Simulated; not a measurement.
Species: Cf IV. Configuration: [Rn] 5f9 (the NIST ground configuration). Method: scalar-relativistic Kohn-Sham, r2SCAN, spin-polarised, spherical densities, finite nucleus; open shells are filled with parallel spins first (spin-orbit coupling, left out, can overturn this in heavy ions); meta-GGA in the generalised Kohn-Sham scheme; Fermi nuclear charge, rms radius 5.84 fm (estimated from 0.836 A^(1/3) + 0.57 fm); computed with a radial shooting solver on a logarithmic mesh with Libxc functionals.

Unscreened Slater integrals over Kohn-Sham orbitals (cm^-1). They are taken over the spin-up orbitals.

integral    value
F0(5f,5f)  180040
F2(5f,5f)   89548
F4(5f,5f)   58497
F6(5f,5f)   42958
F0(5f,6p)  141520
F2(5f,6p)   62145
G2(5f,6p)   39622
G4(5f,6p)   29510
F0(5f,6s)  162900
G3(5f,6s)   50148
F0(6p,6p)  124810
F2(6p,6p)   68466
F0(6p,6s)  136220
G1(6p,6s)   84301
F0(6s,6s)  153260

Derived for the open shells (J is the average intra-shell exchange parameter used in DFT+U). 5f: F4/F2 = 0.653, F6/F2 = 0.480, J = (286 F2 + 195 F4 + 250 F6)/6435 = 7421 cm^-1.

The run behind this took 0.34 s of wall time on one thread (processor not recorded).
